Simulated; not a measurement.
Values are calculated unless marked as measured or tabulated.
Level of theory: scalar-relativistic Kohn-Sham, PBE, spin-polarised, spherical densities, finite nucleus; open shells are filled with parallel spins first (spin-orbit coupling, left out, can overturn this in heavy ions); Fermi nuclear charge, rms radius of each element as measured or else 0.836 A^(1/3) + 0.57 fm (a radial shooting solver on a logarithmic mesh with Libxc functionals). Response by self-consistent Sternheimer equations with the Hartree and adiabatic LDA kernel, the relativistic mass of each level held fixed and spin-orbit coupling left out. For heavy and open-shell atoms this level of theory can miss by tens of per cent. Rank Bk, Fe2+, Zr+, Ta, Mo+, As+ (NIST ground configurations) by static dipole polarisability, largest first.

Answer. Bk 133.0, Ta 80.10, Zr+ 55.05, Mo+ 22.29, As+ 16.65, Fe2+ 4.128 bohr^3.

Run times: 6 timed runs behind this took 1.2 to 4.5 s of wall time each (median 1.9 s), on one thread (processor not recorded).
